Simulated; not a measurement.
Computed with an electronic-structure code on PBE0-D4/def2-TZVP structures; ΔE is electronic, products minus reactants. CBS: MP2 limit from def2 TZ/QZ plus the TZ coupled-cluster correction, frozen cores. This one scheme is used for every species. Functionals use def2-TZVPP. B3LYP here is the variant with VWN-RPA as its local correlation; programs differ in this. Each species was taken in one conformer, which may not be the lowest.

Consider the cleavage of the Si–Al bond: `F[Si](F)(F)[AlH2]` + `C=CS` → `C=CS[Si](F)(F)F` + `[AlH3]`.

Is it downhill or uphill in electronic energy at CCSD(T)/CBS, and by how much? (Best estimate.)

Computed: Downhill: ΔE = -58.5 kJ/mol.

What do these levels give: PBE-D4, PBE0-D4, B3LYP-D4, ωB97X-V, ωB97M-V, B3LYP, SCS-MP2/def2-TZVPP, HF/def2-QZVPP, MP2/def2-QZVPP, SCS-MP2/def2-QZVPP, HF/CBS(def2), MP2/CBS(def2)? (Estimate.)

Computed: PBE-D4 -43.8, PBE0-D4 -51.5, B3LYP-D4 -54.4, ωB97X-V -56.5, ωB97M-V -63.6, B3LYP -43.3, SCS-MP2/def2-TZVPP -63.6, HF/def2-QZVPP -59.8, MP2/def2-QZVPP -67.4, SCS-MP2/def2-QZVPP -63.5, HF/CBS(def2) -59.7, MP2/CBS(def2) -67.7 kJ/mol.

Largest T1 diagnostic among the species: 0.012.

The D4 term adds −11.1 kJ/mol with B3LYP and −6.0 kJ/mol with PBE0; it sums over pairs of atoms, weighted by their polarisabilities, and B3LYP, whose exchange is more repulsive, gets the larger term. From PBE to PBE0 (25 % exact exchange), in def2-TZVPP and without D4, ΔE moves by −8.7 kJ/mol.

Wall times of runs on species here (4 to 7 atoms): B97M-V/def2-TZVPP single point (3 runs), 1 to 10 s each; CCSD(T)/def2-QZVPP single point (2 runs), 4.9 s to 5.6 min each. They ran on 2 to 4 threads of Arm Neoverse V1 or Intel Xeon Platinum 8488C (where recorded). Some hosts were shared, so the times are rough. The program was a development build.
